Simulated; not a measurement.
Isolated molecules relaxed with PBE0-D4/def2-TZVP; ΔE leaves out vibrations. CBS: MP2 limit from def2 TZ/QZ plus the TZ coupled-cluster correction, frozen cores. For Ge outer-core shells are correlated without core-valence functions, which leaves a few kJ/mol of doubt a bond. Scalar relativity is left out up to krypton. Each species was taken in one conformer, which may not be the lowest.

`C[SiH2][GeH2][Cl]` + `N[SiH2]F` → `C[SiH2]N[SiH2]F` + `[Cl][GeH3]`  (cleavage of the Si–Ge bond)

| level | ΔE (kJ/mol) |
| --- | --- |
| CCSD/def2-TZVPP | -41.0 |
| HF/CBS(def2) | -55.8 |

Task: What does CCSD(T)/CBS give? (An estimate is asked.)

Result: Computed: -37.4 kJ/mol. The listed levels differ from it by -3.6, -18.4 kJ/mol.

Largest T1 diagnostic among the species: 0.011.

From BLYP to BHLYP (50 % exact exchange), in def2-TZVPP and without D4, ΔE moves by −13.0 kJ/mol. At CCSD(T), def2-SVP lies −5.1 kJ/mol from the extrapolated value and def2-TZVPP −2.1 kJ/mol. Leaving LDA and LC-ωPBE aside and taking each functional with its dispersion term where it has one, the values, not all of them listed here, spread over 20.2 kJ/mol, from BHLYP-D4 to PBE-D4. LDA lies −4.5 kJ/mol from PBE without D4.

CCSD(T)/CBS has its own doubt, a few kJ/mol and more with outer-core shells, so smaller differences from it don't rank the levels.

Wall times of runs on species here (5 to 13 atoms): PBE-D4/def2-TZVPP single point (4 runs), 1 to 2.9 s each; PBE0-D4/def2-TZVP vibrational analysis (4 runs), 14 s to 2.9 min each. They ran on 2 to 4 threads of Arm Neoverse V2 or Intel Xeon Platinum 8581C (where recorded). Some hosts were shared with other jobs. The program was a development build.
